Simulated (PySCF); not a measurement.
SMILES C#CC#C/C=C/Cl, C6H3Cl

Geometry (Å), atoms numbered from 1 in this order:
```xyz
10

C     3.552   -0.152    1.063
C     2.364   -0.194    0.862
C     1.030   -0.237    0.633
C    -0.164   -0.261    0.420
C    -1.544   -0.325    0.198
C    -2.182    0.558   -0.571
Cl   -3.873    0.490   -0.851
H     4.585   -0.114    1.237
H    -2.077   -1.132    0.685
H    -1.681    1.373   -1.070
```

The calculation used PySCF 2.14.0, GIAO B3LYP/pcSseg-1 magnetisability, rotational g tensor and spin-rotation constants, non-relativistic, gas phase. Geometry: GFN2-xTB.

What are the magnetisability and the molar susceptibility?

Isotropic -1116 × 10⁻³⁰ J/T², or -67.2 × 10⁻⁶ cm³/mol; principal values -1237, -1120, -990 × 10⁻³⁰ J/T², anisotropy 214 × 10⁻³⁰ J/T² (root of half the summed squared differences of the principal values). The susceptibility is in cgs units.

Split it along the inertial axes a, b, c into diamagnetic and paramagnetic parts about the centre of mass, with the quadrupole moment.


```tsv
axis	χ (10⁻⁶ cm³/mol)	diamagnetic (10⁻⁶ cm³/mol)	paramagnetic (10⁻⁶ cm³/mol)	summed x² of all electrons (Å²)	quadrupole Θ (D Å)
a	-74.4	-123.6	49.2	444.8	+7.44
b	-59.6	-1930.7	1871.1	18.8	-0.59
c	-67.5	-1966.7	1899.3	10.3	-6.85
```
Anisotropies 2χaa − χbb − χcc = -21.8 and 2χbb − χaa − χcc = +22.6 × 10⁻⁶ cm³/mol. Θ is traceless in Buckingham's convention.

And the rotational g tensor?


| axis | rotational constant (GHz) | g | nuclear part | electronic part |
| --- | --- | --- | --- | --- |
| a | 36.4784 | -0.1621 | 0.6810 | -0.8431 |
| b | 0.5951 | -0.0055 | 0.5176 | -0.5231 |
| c | 0.5856 | -0.0022 | 0.5203 | -0.5225 |

Asymmetric top; isotopes 12C, 35Cl, 1H; no vibrational averaging.

Time and hardware: the PySCF run behind this (10 atoms in its input) needed 13 s on one thread of Arm Neoverse V2, with a peak memory of 0.7 GiB. The host was shared with other jobs.
